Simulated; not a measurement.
Fm4+, 96 electrons, occupied as [Rn] 5f9.75 7p0.25 (fractional occupations, a model configuration).

Method: scalar-relativistic Kohn-Sham, exchange-only PBE, spin-polarised, spherical densities, point nucleus; open shells are filled with parallel spins first (spin-orbit coupling, left out, can overturn this in heavy ions); computed with a radial shooting solver on a logarithmic mesh with Libxc functionals.

Energy parts (hartree):
| part | energy |
|---|---|
| total | -34723.9907 |
| kinetic | 42686.7798 |
| electron-nucleus | -89449.1936 |
| Hartree | 12581.2789 |
| exchange | -542.8558 |

Orbitals (lengths in bohr, moments of r in powers of bohr; r(max) is where P^2 peaks):
| orbital | occ. | eigenvalue (hartree) | <r> | <r^2> | <r^4> | r(max) |
|---|---|---|---|---|---|---|
| 1s up | 1 | -5256.828 | 0.01196 | 0.0002038 | 1.227e-07 | 0.006887 |
| 1s down | 1 | -5256.828 | 0.01196 | 0.0002038 | 1.227e-07 | 0.006887 |
| 2s up | 1 | -1017.211 | 0.05020 | 0.003013 | 0.00001610 | 0.04214 |
| 2s down | 1 | -1017.210 | 0.05020 | 0.003013 | 0.00001610 | 0.04214 |
| 2p up | 3 | -815.6383 | 0.04811 | 0.002845 | 0.00001625 | 0.03708 |
| 2p down | 3 | -815.6373 | 0.04811 | 0.002845 | 0.00001625 | 0.03708 |
| 3s up | 1 | -264.8091 | 0.1299 | 0.01936 | 0.0005671 | 0.1201 |
| 3s down | 1 | -264.7842 | 0.1299 | 0.01936 | 0.0005670 | 0.1201 |
| 3p up | 3 | -209.9925 | 0.1364 | 0.02161 | 0.0007310 | 0.1253 |
| 3p down | 3 | -209.9657 | 0.1364 | 0.02161 | 0.0007309 | 0.1253 |
| 3d up | 5 | -168.9452 | 0.1247 | 0.01815 | 0.0005720 | 0.1029 |
| 3d down | 5 | -168.9240 | 0.1247 | 0.01814 | 0.0005719 | 0.1029 |
| 4s up | 1 | -71.94609 | 0.2790 | 0.08781 | 0.01099 | 0.2665 |
| 4s down | 1 | -71.92996 | 0.2790 | 0.08782 | 0.01099 | 0.2665 |
| 4p up | 3 | -54.13178 | 0.3048 | 0.1054 | 0.01611 | 0.2895 |
| 4p down | 3 | -54.11845 | 0.3047 | 0.1054 | 0.01610 | 0.2895 |
| 4d up | 5 | -38.49607 | 0.3149 | 0.1140 | 0.01978 | 0.2919 |
| 4d down | 5 | -38.48094 | 0.3149 | 0.1139 | 0.01976 | 0.2919 |
| 4f up | 7 | -22.68767 | 0.3047 | 0.1078 | 0.02009 | 0.2495 |
| 4f down | 7 | -22.66342 | 0.3046 | 0.1077 | 0.02004 | 0.2496 |
| 5s up | 1 | -17.96149 | 0.5660 | 0.3580 | 0.1785 | 0.5424 |
| 5s down | 1 | -17.88343 | 0.5651 | 0.3568 | 0.1774 | 0.5418 |
| 5p up | 3 | -12.25689 | 0.6427 | 0.4633 | 0.3043 | 0.6084 |
| 5p down | 3 | -12.15737 | 0.6415 | 0.4617 | 0.3025 | 0.6075 |
| 5d up | 5 | -6.89298 | 0.7398 | 0.6206 | 0.5745 | 0.6775 |
| 5d down | 5 | -6.77869 | 0.7387 | 0.6192 | 0.5734 | 0.6762 |
| 6s up | 1 | -3.93780 | 1.214 | 1.643 | 3.826 | 1.123 |
| 6s down | 1 | -3.84037 | 1.222 | 1.665 | 3.940 | 1.127 |
| 6p up | 3 | -2.52468 | 1.495 | 2.501 | 9.091 | 1.349 |
| 6p down | 3 | -2.45544 | 1.511 | 2.554 | 9.498 | 1.359 |
| 5f up | 7 | -1.96992 | 1.013 | 1.219 | 2.767 | 0.8123 |
| 5f down | 2.75 | -1.85821 | 1.025 | 1.254 | 2.988 | 0.8114 |
| 6d up | 0 | -1.32157 | 2.100 | 4.984 | 37.89 | 1.809 |
| 7s up | 0 | -1.28838 | 2.721 | 8.189 | 92.63 | 2.537 |
| 6d down | 0 | -1.28375 | 2.124 | 5.085 | 39.16 | 1.833 |
| 7s down | 0 | -1.25794 | 2.721 | 8.183 | 91.98 | 2.553 |
| 7p up | 0.25 | -0.96295 | 3.351 | 12.43 | 212.7 | 3.148 |
| 7p down | 0 | -0.92805 | 3.324 | 12.24 | 206.2 | 3.146 |

The highest occupied level is 7p up at -26.203 eV. The configuration is held as typed, so some empty levels lie below it. Summed over all electrons, <r^2> = 47.08 bohr^2, which gives a Langevin (diamagnetic) susceptibility term of -37.3 x 10^-6 cm^3/mol.

Run time: the calculation behind this took 0.52 s (wall time) on one thread of Arm Neoverse N1. The host was shared with other jobs, which can slow a run.
